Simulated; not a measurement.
Q: Coulomb parameter of the 4d shell of the rhodium ion Rh3+ in the model configuration [Kr] 4d5 5p1, as a second difference U = [E(n + 0.25) + E(n - 0.25) - 2 E(n)] / (0.25)^2 with all orbitals relaxed. "Bare": the charge of the atom changes with n. "Screened": the 5p shell takes up the change at fixed total charge, which measures U(4d,4d) + U(5p,5p) - 2 U(4d,5p). Method: scalar-relativistic Kohn-Sham, LDA (Slater exchange, Perdew-Wang correlation), spin-unpolarised, spherical densities, point nucleus; computed with a radial shooting solver on a logarithmic mesh with Libxc functionals. Estimate both.

A: U(bare) = 14.716 eV, U(screened by 5p) = 3.009 eV, against the Slater integral F0(4d,4d) = 18.535 eV with frozen orbitals.

Timing: 5 timed runs behind this took 0.12 s of wall time each, on one thread (processor not recorded).
